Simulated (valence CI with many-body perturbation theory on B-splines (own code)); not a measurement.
# Fr LXXV: electric-dipole lines

Level of theory: relativistic CI+MBPT: three valence electrons over a frozen Dirac-Fock core [Ne], radial functions for each j: 11 s, 11 p, 9 d, 7 f, 5 g, 2 h, 1 i, with the one-electron correlation potential Σ1 (screened to all orders), the two-electron term Σ2, the three-electron term Σ3, Breit, model QED; selected single and double excitations, second order for the rest (own B-spline code, finite nucleus).

No measured spectrum was set against this ion. As an estimate, large intervals hold to a few tenths of a per cent, small ones and those within an open d or f shell to about a per cent.

Lines 51 to 100 of 258 in falling wavelength, among levels below 2613.2 eV, chosen from the strongest by gf and those to the six lowest levels. Wavelengths and rates use the calculated energies. Electric multipoles are in the length gauge, E1 and E2 with the static RPA response of the core. Weak lines are less certain than strong ones. Lines between different terms over intervals too small for the method are left out, as are lines whose strength nearly cancels. The highest levels of a list are the least certain.

Levels are named by their leading jj configuration (3d3/2^4 stands for four electrons in 3d with j = 3/2), which in mixed levels can hold well under half, so a name can repeat and another be missing. Letters in brackets count levels of one name in rising energy.

| λ vac (nm) | Upper | Lower | A (s⁻¹) | S (a.u.) |
| --- | --- | --- | --- | --- |
| 3.032 | (3s 3p1/2 3d5/2) J=5/2 [a] | (3s 3p1/2 3p3/2) J=3/2 [b] | 2.36e+09 | 1.95e-04 |
| 2.938 | (3s 3d3/2 3d5/2) J=3/2 [b] | (3s 3p3/2 3d3/2) J=1/2 [b] | 1.88e+11 | 9.41e-03 |
| 2.934 | (3s 3d3/2 3d5/2) J=7/2 [b] | (3s 3p3/2 3d3/2) J=5/2 [b] | 4.77e+11 | 4.76e-02 |
| 2.934 | (3s 3d3/2 3d5/2) J=5/2 [b] | (3s 3p3/2 3d3/2) J=5/2 [b] | 1.60e+11 | 1.20e-02 |
| 2.885 | (3s 3p1/2 3d5/2) J=3/2 | (3s 3p1/2 3p3/2) J=1/2 | 4.49e+11 | 2.13e-02 |
| 2.885 | (3p1/2 3p3/2 3d5/2) J=3/2 [a] | (3p1/2 3p3/2^2) J=3/2 | 2.80e+11 | 1.32e-02 |
| 2.873 | (3s 3p1/2 3d5/2) J=5/2 [a] | (3s 3p1/2 3p3/2) J=5/2 | 1.85e+10 | 1.30e-03 |
| 2.863 | (3s 3d3/2 3d5/2) J=1/2 | (3s 3p3/2 3d3/2) J=1/2 [b] | 5.14e+11 | 1.19e-02 |
| 2.844 | (3s 3d3/2 3d5/2) J=5/2 [b] | (3s 3p3/2 3d3/2) J=3/2 [b] | 3.21e+11 | 2.19e-02 |
| 2.817 | (3s 3p1/2 3d5/2) J=5/2 [b] | (3s 3p1/2 3p3/2) J=3/2 [b] | 3.59e+11 | 2.38e-02 |
| 2.814 | (3s 3p3/2 3d5/2) J=1/2 | (3s 3p3/2^2) J=1/2 | 7.19e+11 | 1.58e-02 |
| 2.798 | (3s 3p3/2 3d5/2) J=5/2 [a] | (3s 3p3/2^2) J=5/2 | 4.71e+11 | 3.05e-02 |
| 2.798 | (3p1/2 3p3/2 3d5/2) J=5/2 [a] | (3p1/2 3p3/2^2) J=5/2 | 2.97e+11 | 1.93e-02 |
| 2.795 | (3p1/2 3p3/2 3d5/2) J=1/2 | (3p1/2 3p3/2^2) J=1/2 | 4.81e+11 | 1.04e-02 |
| 2.791 | (3s 3d3/2 3d5/2) J=3/2 [b] | (3s 3p3/2 3d3/2) J=3/2 [b] | 3.19e+11 | 1.37e-02 |
| 2.789 | (3s 3p1/2 3d5/2) J=3/2 | (3s 3p1/2 3p3/2) J=3/2 [b] | 1.28e+11 | 5.46e-03 |
| 2.786 | (3p1/2^2 3d5/2) J=5/2 | (3p1/2^2 3p3/2) J=3/2 | 2.72e+11 | 1.74e-02 |
| 2.784 | (3s 3d3/2 3d5/2) J=7/2 [a] | (3s 3p3/2 3d3/2) J=5/2 [a] | 5.95e+11 | 5.07e-02 |
| 2.764 | (3s 3p3/2 3d5/2) J=5/2 [b] | (3s 3p3/2^2) J=3/2 | 1.06e+12 | 6.62e-02 |
| 2.760 | (3p1/2 3p3/2 3d5/2) J=3/2 [b] | (3p1/2 3p3/2^2) J=1/2 | 3.31e+11 | 1.37e-02 |
| 2.755 | (3s^2 3d5/2) J=5/2 | (3s^2 3p3/2) J=3/2 | 6.46e+11 | 4.00e-02 |
| 2.752 | (3s 3p1/2 3d5/2) J=7/2 | (3s 3p1/2 3p3/2) J=5/2 | 4.73e+11 | 3.89e-02 |
| 2.750 | (3p1/2 3p3/2 3d5/2) J=5/2 [b] | (3p1/2 3p3/2^2) J=3/2 | 9.23e+11 | 5.68e-02 |
| 2.747 | (3s 3d3/2 3d5/2) J=5/2 [a] | (3s 3p3/2 3d3/2) J=3/2 [a] | 5.14e+11 | 3.15e-02 |
| 2.739 | (3s 3p3/2 3d5/2) J=7/2 [a] | (3s 3p3/2^2) J=5/2 | 6.98e+11 | 5.66e-02 |
| 2.728 | (3s 3p1/2 3d5/2) J=5/2 [a] | (3s 3p1/2 3p3/2) J=3/2 [a] | 5.90e+11 | 3.55e-02 |
| 2.725 | (3s 3p3/2 3d5/2) J=3/2 [b] | (3s 3p3/2^2) J=1/2 | 5.19e+11 | 2.07e-02 |
| 2.719 | (3p1/2 3p3/2 3d5/2) J=7/2 [b] | (3p1/2 3p3/2^2) J=5/2 | 7.38e+11 | 5.85e-02 |
| 2.717 | (3s 3d3/2 3d5/2) J=3/2 [a] | (3s 3p3/2 3d3/2) J=1/2 [a] | 3.84e+11 | 1.52e-02 |
| 2.707 | (3s 3p3/2 3d5/2) J=3/2 [a] | (3s 3p3/2^2) J=5/2 | 1.32e+11 | 5.16e-03 |
| 2.697 | (3s 3d3/2 3d5/2) J=3/2 [a] | (3s 3p3/2 3d3/2) J=3/2 [a] | 1.49e+11 | 5.79e-03 |
| 2.679 | (3s 3p1/2 3d5/2) J=5/2 [b] | (3s 3p1/2 3p3/2) J=5/2 | 1.34e+11 | 7.62e-03 |
| 2.677 | (3p1/2^2 3d5/2) J=5/2 | (3s 3p1/2 3d3/2) J=3/2 [a] | 1.41e+11 | 8.03e-03 |
| 2.668 | (3s 3d3/2 3d5/2) J=9/2 | (3s 3p3/2 3d3/2) J=7/2 | 6.59e+11 | 6.18e-02 |
| 2.653 | (3s 3p1/2 3d5/2) J=3/2 | (3s 3p1/2 3p3/2) J=5/2 | 2.45e+10 | 9.03e-04 |
| 2.625 | (3s 3d3/2 3d5/2) J=5/2 [b] | (3s 3p3/2 3d3/2) J=5/2 [a] | 1.27e+11 | 6.80e-03 |
| 2.621 | (3s 3d3/2 3d5/2) J=7/2 [b] | (3s 3p3/2 3d3/2) J=7/2 | 1.19e+11 | 8.49e-03 |
| 2.595 | (3s 3p3/2 3d5/2) J=7/2 [b] | (3s 3p3/2^2) J=5/2 | 3.92e+11 | 2.71e-02 |
| 2.552 | (3s 3p1/2 3d5/2) J=5/2 [b] | (3s 3p1/2 3p3/2) J=3/2 [a] | 6.23e+09 | 3.07e-04 |
| 2.529 | (3s 3p1/2 3d5/2) J=3/2 | (3s 3p1/2 3p3/2) J=3/2 [a] | 7.35e+10 | 2.35e-03 |
| 2.147 | (3s^2 3p3/2) J=3/2 | (3s 3p1/2^2) J=1/2 | 2.97e+09 | 5.80e-05 |
| 1.758 | (3p1/2^2 3d3/2) J=3/2 | (3s^2 3p3/2) J=3/2 | 4.76e+08 | 5.11e-06 |
| 1.380 | (3p1/2^2 3d5/2) J=5/2 | (3s^2 3p3/2) J=3/2 | 5.82e+07 | 4.53e-07 |
| 1.267 | (3s 3p1/2 3p3/2) J=3/2 [a] | (3s^2 3p1/2) J=1/2 | 6.37e+10 | 2.56e-04 |
| 1.258 | (3s 3p3/2 3d5/2) J=5/2 [a] | (3s^2 3d5/2) J=5/2 | 1.54e+12 | 9.11e-03 |
| 1.257 | (3p1/2 3p3/2 3d5/2) J=7/2 [a] | (3s 3p1/2 3d5/2) J=5/2 [b] | 4.96e+11 | 3.89e-03 |
| 1.250 | (3s 3p3/2^2) J=5/2 | (3s^2 3p3/2) J=3/2 | 2.90e+12 | 1.68e-02 |
| 1.247 | (3s 3p3/2 3d5/2) J=7/2 [a] | (3s^2 3d5/2) J=5/2 | 3.56e+11 | 2.72e-03 |
| 1.246 | (3p1/2 3p3/2^2) J=3/2 | (3s 3p1/2 3p3/2) J=1/2 | 4.84e+12 | 1.84e-02 |
| 1.245 | (3p1/2 3p3/2 3d5/2) J=3/2 [a] | (3s 3p1/2 3d5/2) J=3/2 | 3.49e+12 | 1.33e-02 |

The run behind this took 96 s of wall time on one thread of AMD EPYC 7B13 (Zen 3). The host was shared with other jobs.
